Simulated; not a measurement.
Kinetic energies: the exact non-interacting value of the Kohn-Sham orbitals and orbital-free approximations, as 100 (|E| - |E exact|)/|E exact|, negative where the magnitude is too small. Species: Og [Rn] 5f14 6d10 7s2 7p6; Bh [Rn] 5f14 6d5 7s2. Method: non-relativistic Kohn-Sham, LDA (Slater exchange, Perdew-Wang correlation), spin-polarised, spherical densities, point nucleus; computed with a radial shooting solver on a logarithmic mesh with Libxc functionals. Every spin shell is full or empty, so the densities are truly spherical. Functionals are evaluated on that one density, not self-consistently.

functional            Og       Bh
exact (hartree)  46306.8  36718.8
Thomas-Fermi       -4.08    -4.19
von Weizsacker    -68.96   -67.93
TF + vW/9          -0.63    -0.63
LC94               +0.03    +0.04
APBEK              +0.03    +0.05
Perdew 92          -0.62    -0.62
Thakkar            -0.89    -0.85
Pearson            -0.74    -0.75
LKT               +13.74   +14.26
PG1               +10.67   +11.09
DePristo-Kress     -0.22    -0.20
Ernzerhof          -0.46    -0.45

Cost: of two timed runs behind this, the shorter took 0.5 s of wall time and the longer 0.51 s, on one thread (processor not recorded).
